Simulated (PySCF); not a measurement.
Isomers of C5H11NO.

All values: PBE0/pcSseg-2 (PySCF) at PBE0-D3(BJ)/def2-TZVP geometries, gas phase, one conformer each.

(1) Rank by the lowest IAO charge on any atom, lowest value first.
A. `[CH3:1][N:2]1[CH2:3][CH2:4][O:5][CH2:6][CH2:7]1` with C1–N2–C3–C4 179°, N2–C3–C4–O5 57°, C3–C4–O5–C6 -58°, C4–O5–C6–C7 58°
B. `[CH3:1][C:2]([CH3:3])([CH3:4])[NH:5][CH:6]=[O:7]` with C2–N5–C6–O7 -1° (N-tert-butylformamide)
C. `[CH3:1][CH2:2][CH2:3][CH2:4][C:5]([NH2:6])=[O:7]` with C1–C2–C3–C4 180°, C2–C3–C4–C5 180°, C3–C4–C5–N6 172°, C4–C5–N6–H -1° and 179°

(2) Rank by the highest IAO charge on any atom, lowest value first.
A. `[CH3:1][N:2]1[CH2:3][CH2:4][O:5][CH2:6][CH2:7]1` with C1–N2–C3–C4 179°, N2–C3–C4–O5 57°, C3–C4–O5–C6 -58°, C4–O5–C6–C7 58°
B. `[CH3:1][C:2]([CH3:3])([CH3:4])[NH:5][CH:6]=[O:7]` with C2–N5–C6–O7 -1° (N-tert-butylformamide)
C. `[CH3:1][CH2:2][CH2:3][CH2:4][C:5]([NH2:6])=[O:7]` with C1–C2–C3–C4 180°, C2–C3–C4–C5 180°, C3–C4–C5–N6 172°, C4–C5–N6–H -1° and 179°

## Answers

(1) C (-0.538 e), B (-0.506 e), A (-0.406 e).

(2) A (+0.153 e), B (+0.306 e), C (+0.458 e).

All values together:

```json
{"SMILES": "CCCCC(N)=O", "μ (D)": "3.70", "HOMO (eV)": "-7.32", "LUMO (eV)": "0.34", "lowest IAO charge (e)": "-0.538 (N)", "highest IAO charge (e)": "+0.458 (C)", "lowest Hirshfeld charge (e)": "-0.292 (O)", "highest Hirshfeld charge (e)": "+0.173 (C)"}
{"SMILES": "CN1CCOCC1", "μ (D)": "1.29", "HOMO (eV)": "-6.39", "LUMO (eV)": "0.71", "lowest IAO charge (e)": "-0.406 (O)", "highest IAO charge (e)": "+0.153 (H)", "lowest Hirshfeld charge (e)": "-0.151 (O)", "highest Hirshfeld charge (e)": "+0.051 (H)"}
{"SMILES": "CCCNC(C)=O", "μ (D)": "3.76", "HOMO (eV)": "-7.23", "LUMO (eV)": "0.26", "lowest IAO charge (e)": "-0.520 (O)", "highest IAO charge (e)": "+0.444 (C)", "lowest Hirshfeld charge (e)": "-0.291 (O)", "highest Hirshfeld charge (e)": "+0.171 (C)"}
{"SMILES": "CC(C)(C)NC=O", "μ (D)": "3.84", "HOMO (eV)": "-7.33", "LUMO (eV)": "0.29", "lowest IAO charge (e)": "-0.506 (O)", "highest IAO charge (e)": "+0.306 (C)", "lowest Hirshfeld charge (e)": "-0.275 (O)", "highest Hirshfeld charge (e)": "+0.132 (H)"}
```

Conformers: `[CH3:1][CH2:2][CH2:3][CH2:4][C:5]([NH2:6])=[O:7]` with C1–C2–C3–C4 180°, C2–C3–C4–C5 180°, C3–C4–C5–N6 172°, C4–C5–N6–H -1° and 179°; `[CH3:1][N:2]1[CH2:3][CH2:4][O:5][CH2:6][CH2:7]1` with C1–N2–C3–C4 179°, N2–C3–C4–O5 57°, C3–C4–O5–C6 -58°, C4–O5–C6–C7 58°; `[CH3:1][CH2:2][CH2:3][NH:4][C:5]([CH3:6])=[O:7]` with C1–C2–C3–N4 64°, C2–C3–N4–C5 -109°, C3–N4–C5–C6 178°; `[CH3:1][C:2]([CH3:3])([CH3:4])[NH:5][CH:6]=[O:7]` with C2–N5–C6–O7 -1°.

Cost: 4 timed runs behind this (PBE0/pcSseg-2 NMR shielding; inputs of 18 atoms) took 2.9 to 3.4 min of wall time each, on 2 threads of Intel Xeon at 2.5 GHz. The hosts were shared with other jobs.
